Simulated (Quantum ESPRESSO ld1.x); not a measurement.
Species: Pu LXXX. Configuration: [Ne] 3s2 3p3. Calculated with ld1.x of Quantum ESPRESSO 7.5: Dirac Kohn-Sham, relativistic LDA (MacDonald-Vosko exchange, VWN5 correlation), spin-unpolarised, spherical densities, point nucleus; open shells fill j = l - 1/2 first.

Normalised radial functions P(r) = r R(r) (large component), r in bohr:

r           2p1/2   2p3/2
0.0008224  0.1847  0.0164
0.0009125  0.2020  0.0198
0.001013   0.2212  0.0240
0.001133   0.2442  0.0294
0.001257   0.2681  0.0356
0.001406   0.2969  0.0436
0.00156    0.3269  0.0526
0.001744   0.3631  0.0644
0.001936   0.4008  0.0776
0.002148   0.4431  0.0935
0.002402   0.4943  0.1140
0.002666   0.5480  0.1369
0.002982   0.6130  0.1666
0.003308   0.6811  0.1995
0.003671   0.7574  0.2386
0.004106   0.8500  0.2886
0.004556   0.9466  0.3437
0.005096   1.0633  0.4139
0.005655   1.1845  0.4905
0.006274   1.3190  0.5797
0.007018   1.4799  0.6916
0.007787   1.6449  0.8118
0.00871    1.8398  0.9607
0.009665   2.0367  1.1183
0.01081    2.2654  1.3101
0.01199    2.4916  1.5094
0.01331    2.7288  1.7288
0.01489    2.9929  1.9866
0.01652    3.2411  2.2433
0.01848    3.5043  2.5344
0.0205     3.7370  2.8123
0.02275    3.9490  3.0902
0.02544    4.1427  3.3788
0.02823    4.2786  3.6250
0.03158    4.3646  3.8520
0.03504    4.3775  4.0129
0.03919    4.3095  4.1168
0.04349    4.1649  4.1360
0.04825    3.9411  4.0716
0.05397    3.6168  3.9034
0.05989    3.2496  3.6569
0.06698    2.8018  3.3041
0.07433    2.3595  2.9118
0.08247    1.9157  2.4794
0.09225    1.4625  1.9980
0.1024     1.0858  1.5646
0.1145     0.7446  1.1406
0.127      0.4947  0.8053
0.141      0.3087  0.5363
0.1577     0.1718  0.3219
0.1749     0.0920  0.1859
0.1957     0.0426  0.0941
0.2171     0.0189  0.0455
0.2429     0.0069  0.0186
0.2695     0.0024  0.0072
0.299      0.0007  0.0025
0.3344     0.0002  0.0007
0.3711     0.0000  0.0002
0.4151     0.0000  0.0000
0.4606     0.0000  0.0000

2p1/2: eigenvalue -29336 eV, 0 radial nodes, <r> = 0.0439 bohr, 90 % of the charge inside 0.0743 bohr. 2p3/2: eigenvalue -25051 eV, 0 radial nodes, <r> = 0.0540 bohr, 90 % of the charge inside 0.0876 bohr.

Timing: the calculation behind this took 0.79 s on one thread (processor not recorded).
